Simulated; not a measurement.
Reactions of H5InN2, SMILES `[NH2][InH][NH2]`.

Gas-phase electronic energies from the program, PBE0-D4/def2-TZVP geometries. CBS: MP2 limit from def2 TZ/QZ plus the TZ coupled-cluster correction, frozen cores. This one scheme is used for every species. Elements past krypton have def2 core potentials. For In outer-core shells are correlated without core-valence functions, which leaves a few kJ/mol of doubt a bond. One conformer a species, not always the lowest. Close contacts that the SMILES don't draw, and that count in the energies: H···B 1.32 Å in `CB[BH][AlH][NH2]`.

Q: Order these by ΔE at CCSD(T)/CBS, lowest first. (Estimate.)
A. `[NH2][InH][NH2]` + acetylene → `C#[C][InH][NH2]` + NH₃
B. `[NH2][InH][NH2]` + ethane → `C[CH2][InH][NH2]` + NH₃
C. `[NH2][InH][NH2]` + `CB[BH][AlH][NH2]` → `CB[BH][InH][NH2]` + `[NH2][AlH][NH2]`
D. `[NH2][InH][NH2]` + `CC(C)[Si]N` → `C[CH](C)[In]([NH2])[NH2]` + `N[SiH]`
E. `[NH2][InH][NH2]` + `N[SiH2]N[SiH2]O` → `[NH2][InH2]` + `N[SiH2]N[SiH](N)O`

A: E (-0.71 eV), C (-0.53 eV), A (-0.23 eV), D (+0.18 eV), B (+0.38 eV).

Largest T1 diagnostic: 0.016, for `[NH2][InH2]`.

Wall-clock times of runs on species here: PBE0-D4/def2-TZVP vibrational analysis (12 runs), 6 s to 3.3 min each. They ran on 2 to 4 threads of various AMD EPYC, Arm Neoverse and Intel Xeon processors (where recorded). Some shared hosts; development build.
